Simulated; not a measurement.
A set of 12 reactions (redistribution), with CCSD(T)/CBS values in kJ/mol:

```
                                                                                                                 reaction      ΔE
                                    `[AlH2][SiH2][SiH2]Cl` + `CC(C)[O][AlH2]` → `[AlH2][O][SiH2][AlH2]` + `CC(C)[SiH2]Cl`  -131.8
`C[O][Mg][CH3]` + `O[B-]1(F)OC(C(F)(F)F)=CC(C(F)(F)F)=[O+]1` → `[CH3][Mg-]1[O]C(C(F)(F)F)=CC(C(F)(F)F)=[O+]1` + `COB(O)F`  -167.2
                          `C[SiH](C)[N]([GeH3])[SiH2]Cl` + `C=C[SiH2]Cl` → `C[SiH](C)[SiH2]Cl` + `C=C[N]([GeH3])[SiH2]Cl`   119.5
                                           `C[Si@@H](O)O[Si@H](O)Cl` + `P[SiH2]Cl` → `C[SiH](O)P` + `O[SiH](Cl)O[SiH2]Cl`    17.2
                                                `[OH][Ti]([SH])([Cl])[Cl]` + `CSBO` → `[OH][Ti]([OH])([Cl])[Cl]` + `CSBS`    11.6
                                                `[CH3][Al]([CH3])[TeH]` + `NB(F)F` → `NB(F)[TeH]` + `[CH3][Al]([CH3])[F]`    34.7
                                                `[SiH3][O][Zn][Cl]` + `CO[SiH](O)S` → `C[O][Zn][O][SiH3]` + `O[SiH](S)Cl`   112.0
                                 `CO[SiH](O)O[SiH3]` + `[Br][In]([Br])[Br]` → `CO[SiH](Br)O[SiH3]` + `[OH][In]([Br])[Br]`   111.1
                                                                         `CC(=O)OBCl` + `O[SiH]` → `BOC(C)=O` + `O[Si]Cl`   -67.9
`[O]=[Mo]([F])([F])([F])[Cl]` + `[F][SnH]([Cl])[O]C(F)(F)F` → `[O]=[Mo]([F])([F])([Cl])[Cl]` + `[F][SnH]([F])[O]C(F)(F)F`    43.1
                                `F[SiH](Cl)S[SiH2]Cl` + `[OH][Al]([SH])[Cl]` → `F[Si](Cl)(Cl)S[SiH2]Cl` + `[OH][AlH][SH]`    66.6
                                                    `[OH][AlH][SiH2]O` + `C[SiH2]N` → `C[SiH2][SiH2]O` + `[NH2][AlH][OH]`   -52.2
```

Calculated with an electronic-structure code (gas phase, PBE0-D4/def2-TZVP geometries, no zero-point term in ΔE). CCSD(T)/CBS is the MP2 limit (def2-TZVPP, def2-QZVPP) plus CCSD(T) − MP2 in def2-TZVPP, frozen cores. This one scheme is used for every species. DFT in def2-TZVPP. def2 core potentials past Kr. For Br, Ge, In, Mg, Mo, Sn, Te, Ti outer-core shells are correlated without core-valence functions, which leaves a few kJ/mol of doubt a bond. Scalar relativity is left out up to krypton. One conformer a species, not always the lowest. Close contacts that the SMILES don't draw, and that count in the energies: Cl···Al 2.53 Å in `[AlH2][SiH2][SiH2]Cl`.

(1) Give the mean, mean absolute and largest difference (level minus CCSD(T)/CBS, kJ/mol) for: PBE-D4, PBE0-D4, ωB97X-V, PBE, r2SCAN, PBE0, SCS-MP2/def2-TZVPP, CCSD/def2-TZVPP, CCSD(T)/def2-TZVPP, HF/def2-QZVPP, MP2/def2-QZVPP, HF/CBS(def2), MP2/CBS(def2), CCSD/CBS(def2). (Estimate.)

The largest T1 diagnostic in the set is 0.026, for `[OH][Ti]([SH])([Cl])[Cl]` (customary mark 0.02).

CCSD(T)/CBS is a level of theory with its own doubt, and the functionals carry their triple-zeta basis error, so these figures describe this set and don't rank the functionals.

## Answers

(1) The calculation gave: 
| level | mean | mean absolute | largest |
| --- | --- | --- | --- |
| PBE-D4 | -1.6 | 10.5 | 32.7 |
| PBE0-D4 | 1.2 | 6.9 | 21.6 |
| ωB97X-V | 0.6 | 4.5 | 15.1 |
| PBE | -1.9 | 10.5 | -37.2 |
| r2SCAN | 0.2 | 5.5 | -15.1 |
| PBE0 | 0.9 | 7.1 | -25.8 |
| SCS-MP2/def2-TZVPP | -0.6 | 3.4 | -14.0 |
| CCSD/def2-TZVPP | 2.0 | 4.0 | 9.0 |
| CCSD(T)/def2-TZVPP | 1.8 | 2.4 | 5.8 |
| HF/def2-QZVPP | 3.7 | 16.1 | -35.9 |
| MP2/def2-QZVPP | -1.9 | 4.7 | -12.1 |
| HF/CBS(def2) | 3.6 | 16.2 | -36.2 |
| MP2/CBS(def2) | -2.4 | 4.9 | -13.0 |
| CCSD/CBS(def2) | 0.2 | 3.2 | -7.1 |

Wall-clock times of runs on species here (4 to 19 atoms): PBE-D4/def2-TZVPP single point (48 runs), 0.4 to 12 s each on 2 to 11 threads, plus one NVIDIA H100 GPU for 14 of the runs; PBE0-D4/def2-TZVPP single point (48 runs), 0.3 to 9.5 s each on 2 to 11 threads, plus one NVIDIA H100 GPU for 14 of the runs; CCSD(T)/def2-QZVPP single point (3 runs), 4.5 to 39 s each on 2 to 4 threads, plus one NVIDIA H100 GPU for one of the runs; MP2/def2-QZVPP single point (43 runs), 3.2 to 39 s each on 2 to 11 threads, plus one NVIDIA H100 GPU for 13 of the runs; CCSD(T)/def2-TZVPP single point (46 runs), 1 s to 8.4 min each on 2 to 11 threads, plus one NVIDIA H100 GPU for 13 of the runs; PBE0-D4/def2-TZVP vibrational analysis (33 runs), 6 s to 4.1 min each on 2 to 4 threads, plus one NVIDIA H100 GPU for one of the runs. They ran on various AMD EPYC, Arm Neoverse and Intel Xeon processors (where recorded). Some hosts and some GPUs were shared, and the program was a development build.
